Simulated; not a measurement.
Results of a calculation; reference values are marked as such.
Species: Rn16+. Configuration: [Xe] 4f14 6s2 (not the ground configuration). Code: a radial shooting solver on a logarithmic mesh with Libxc functionals. Model: Dirac Kohn-Sham, PBE, spin-unpolarised, spherical densities, point nucleus.

Spin-orbit splittings of the eigenvalues, e(l+1/2) - e(l-1/2), with zeta = 2 splitting/(2l+1) and mean radii in bohr:

\begin{tabular}{lrrrrr}
shell & occ. & splitting (eV) & zeta (eV) & <r> j=l-1/2 & <r> j=l+1/2 \\ \hline
2p & 6 & 2752 & 1835 & 0.05102 & 0.06045 \\
3p & 6 & 623.2 & 415.5 & 0.1531 & 0.1702 \\
3d & 10 & 130.5 & 52.22 & 0.1474 & 0.1525 \\
4p & 6 & 157.6 & 105.1 & 0.3553 & 0.3900 \\
4d & 10 & 29.53 & 11.81 & 0.3899 & 0.4006 \\
4f & 14 & 7.261 & 2.075 & 0.3972 & 0.4025 \\
5p & 6 & 39.21 & 26.14 & 0.7623 & 0.8241 \\
5d & 0 & 6.726 & 2.690 & 0.8961 & 0.9141 \\
6p & 0 & 14.23 & 9.486 & 1.395 & 1.480 \\
\end{tabular}

Time and hardware: the run behind this needed 0.23 s of wall time on one thread (processor not recorded).
